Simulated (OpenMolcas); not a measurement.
**Co2+: moving the ligands**

Co2+ with 6 ligands (cyanide (C-bound)) in octahedral coordination (Oh) at 2.03 Å. A charge of +0.667 e stands 2.6 Å behind each ligand. Ligand basis ANO-RCC-VDZP.

```yaml
Program: OpenMolcas 26.06
Method: CASSCF
Basis: ANO-RCC-VDZP [5s4p2d1f]
Scalar_Hamiltonian: DKH2, point nucleus
Active_space: 7 electrons in 5 orbitals (3d)
State_averaging: 2S+1 = 4 even, 10 roots; 2S+1 = 2 even, 40 roots
Spin-orbit_coupling: RASSI with atomic mean-field integrals over the reference wave functions
```

Runs around this geometry, states (labels of O, the rotations of Oh). Energies in cm-1 above the lowest state or level, χT in cm3 K/mol; under a threefold ground state the first gap can be a small split of the lowest multiplet, not the spin-orbit step; 10Dq and B are least-squares fits to the states below 45000 cm-1, weighted by degeneracy, with a free offset, and given where the rms deviation is under 5 % of |10Dq| (or 100 cm-1) and under 700 cm-1.

```json
{"R (Å)": "2", "Ground state": "4T1", "First state of that spin": "4T2 16506", "10Dq": "18184", "B (rms of fit)": "1117 (147)", "First gap with spin-orbit (degeneracies)": "312.9 (2, 4)", "χT at 300 K": "3.191", "First state of another spin": "2E 2828"}
{"R (Å)": "2.03", "Ground state": "4T1", "First state of that spin": "4T2 15011", "10Dq": "16615", "B (rms of fit)": "1130 (136)", "First gap with spin-orbit (degeneracies)": "326.1 (2, 4)", "χT at 300 K": "3.245", "First state of another spin": "2E 4542"}
{"R (Å)": "2.09", "Ground state": "4T1", "First state of that spin": "4T2 12441", "10Dq": "13875", "B (rms of fit)": "1148 (119)", "First gap with spin-orbit (degeneracies)": "339.3 (2, 4)", "χT at 300 K": "3.321", "First state of another spin": "2E 7478"}
```

Taking |10Dq| as R^-n, n = -ln(13875 / 18184) / ln(2.09 / 2) = 6.1 between the shortest and longest distance. The point-charge formula for a cubic d site gives n = 5.

An orbital triplet at a regular site is open to Jahn-Teller coupling, which can distort the site and quench the lowest spin-orbit gaps and is left out. Without dynamic correlation the repulsion within the d shell is too large (B by tens of per cent), so at a given field states of lower spin stand too high. This shell can be high or low spin here, a state of another spin lies low, and with metal d orbitals alone active their balance is uncertain, so the ground spin may be wrong. Ligand-to-metal charge-transfer states are missing. With cyanide B can be far above the real value. With no ligand orbital active B as a rule stays too high, so bands that hang on it stand too high and its fall with covalency is understated. No π* orbital is active, which lowers the field, and the bond length is a model value, so 10Dq can be off either way by tens of per cent, and charge-transfer states below the high d-d states are missing. No measured value stands beside these numbers; the geometry was imposed, not optimised, and the real ion may take another.

Time and hardware: 3 timed runs behind this (inputs of 13 atoms) needed 41 to 52 s of wall time each, on one thread of Arm Neoverse V1 or Arm Neoverse V2. Launch command: `OMP_NUM_THREADS=1 MOLCAS_MEM=2457 MOLCAS_PROJECT=a pymolcas a.inp > a.log`. The hosts were shared with other jobs.
